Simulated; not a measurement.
Reactions of C2H10BNSi (`BN([SiH3])CC`).

Program: an electronic-structure code. Geometries: PBE0-D4/def2-TZVP. ΔE: electronic, gas phase. CCSD(T)/CBS adds triple-zeta CCSD(T) − MP2 to the extrapolated MP2 energy (def2 sets, frozen cores). Functionals use def2-TZVPP. Elements past krypton have def2 core potentials. For As, Sn outer-core shells are correlated without core-valence functions, which leaves a few kJ/mol of doubt a bond. Scalar relativity is left out up to krypton. One conformer a species, not always the lowest.

| reaction | ωB97M-V (kcal/mol) |
| --- | --- |
| `BN([SiH3])CC` + `C[AsH]C` → `C[As](C)[SiH3]` + `BNCC` | 1.8 |
| `BN([SiH3])CC` + `O[SiH2]F` → `BO[SiH2]F` + `CCN[SiH3]` | 3.1 |
| `BN([SiH3])CC` + `[F][SnH3]` → `C[CH2][SnH2][F]` + `BN[SiH3]` | -11.4 |
| `BN([SiH3])CC` + `CC(=N)[SiH3]` → `C/C([SiH3])=N\[SiH3]` + `BNCC` | 1.9 |
| `BN([SiH3])CC` + `C[NH][SnH2][OH]` → `C[N](C)[SnH2][OH]` + `BN(C)[SiH3]` | 8.7 |
| `BN([SiH3])CC` + `N[AsH2]` → `B[AsH]N` + `CCN[SiH3]` | 31.8 |

Give the CCSD(T)/CBS values in the same order. (Estimate.)

The program gave: 1.6, 3.5, -13.2, 2.5, 8.4, 30.3 kcal/mol.

Largest T1 diagnostic: 0.014, for `B[AsH]N`.

Wall-clock times of runs on species here: CCSD(T)/def2-TZVPP single point (17 runs), 4.5 s to 24 min each. They ran on 2 to 4 threads of various AMD EPYC, Arm Neoverse and Intel Xeon processors (where recorded), plus one NVIDIA H100 GPU for one of the runs. Some shared hosts and GPUs; development build.
